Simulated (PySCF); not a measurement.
Telling isomers of C8H8 apart by NMR

PySCF calculation with GFN2-xTB geometry and PBE0/pcSseg-1 with gauge-including orbitals; no solvent, single conformer, non-relativistic, rapidly exchanging positions averaged.

δ = σ(ref) − σ, references computed at the same level: 1H (σref 31.72), 13C (σref 186.93) against TMS. Where no couplings were computed, multiplicities follow the n + 1 count of equivalent neighbours, and m marks all less simple cases (inequivalent or close neighbours, rings, F or P nearby). Shifts are as computed. Against solution values, carbons near 30 ppm lie about +3 ppm off and those near 130 ppm about +5 ppm. Of 1313 compounds with measured shifts, 239 miss one by over three times the rms of a fit or turn the order of signals round; such compounds aren't used in these exercises.

(1) Tabulate the signals of `C=C(C)C#CC#CC`, `CC1c2ccccc21` and their relative energies.

(2) What is the quickest way to tell C=C(C)C#CC#CC from CC1c2ccccc21?

## Answers

(1) 
```json
{"SMILES": "C=C(C)C#CC#CC", "carbon types": "5×C 1×CH2 2×CH3", "δC": "134.1, 132.9, 89.1, 86.3, 79.1, 72.1, 26.9, 6.0", "δH": "5.81 (m, 1H), 5.76 (m, 1H), 2.22 (s, 3H), 2.00 (s, 3H)", "E rel. (kcal/mol)": "30.5"}
{"SMILES": "CC1c2ccccc21", "carbon types": "2×C 5×CH 1×CH3", "δC": "141.4, 133.8, 118.2, 33.0, 25.5", "δH": "7.53 (m, 2H), 7.39 (m, 2H), 3.97 (m, 1H), 1.61 (d, 3H)", "E rel. (kcal/mol)": "0.0"}
```

Energies are electronic energies at PBE0/pcSseg-1 on these geometries, without zero-point or thermal terms, each for the one conformer computed, which needn't be the lowest.

(2) Count the carbon signals: 8 against 5. The first has a terminal =CH2 carbon at 132.9 ppm, the second an aromatic CH at 133.8 ppm. Their most deshielded carbons lie at 134.1 and 141.4 ppm. In the proton spectra the most deshielded non-exchanging signals are 5.81 (m, 1H) and 7.53 (m, 2H).

Of two timed runs behind this (PBE0/pcSseg-1 NMR shielding; inputs of 16 atoms), the shorter took 18 s of wall time and the longer 27 s, on one thread of AMD EPYC 7R43 or Intel Xeon Platinum 8488C. The hosts were shared with other jobs, which can slow a run.
